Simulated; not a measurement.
Hs3+, 105 electrons, occupied as [Hg] 5f14 6p5.5 6d4 7s1 7d0.5 (fractional occupations, a model configuration). Method: scalar-relativistic Kohn-Sham, PBE, spin-polarised, spherical densities, finite nucleus; open shells are filled with parallel spins first (spin-orbit coupling, left out, can overturn this in heavy ions); Fermi nuclear charge, rms radius 5.97 fm (estimated from 0.836 A^(1/3) + 0.57 fm); computed with a radial shooting solver on a logarithmic mesh with Libxc functionals.

X-ray form factor f0, the Fourier transform of the density (f0(0) = 105):

sin(theta)/lambda (1/angstrom)  f0 (electrons)
0.05                                   103.882
0.1                                    100.949
0.15                                    96.933
0.2                                     92.345
0.25                                    87.536
0.3                                     82.770
0.4                                     73.940
0.5                                     66.319
0.6                                     59.866
0.8                                     49.853
1                                       42.658
1.25                                    36.143
1.5                                     31.157
2                                       23.314

Cost: the calculation behind this took 0.39 s on one thread (processor not recorded).
